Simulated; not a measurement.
Species: Kr II. Configuration: [Ar] 3d10 4s2 4p5 (the NIST ground configuration). Calculated with a radial shooting solver on a logarithmic mesh with Libxc functionals: scalar-relativistic Kohn-Sham, LDA (Slater exchange, Perdew-Wang correlation), spin-unpolarised, spherical densities, point nucleus.

X-ray form factor f0, the Fourier transform of the density (f0(0) = 35):

sin(theta)/lambda (1/angstrom),f0 (electrons)
0.05,34.435
0.1,32.906
0.15,30.809
0.2,28.554
0.25,26.418
0.3,24.519
0.4,21.392
0.5,18.826
0.6,16.540
0.8,12.626
1,9.764
1.25,7.579
1.5,6.385
2,5.054

Timing: the run behind this took 0.1 s of wall time on one thread (processor not recorded).
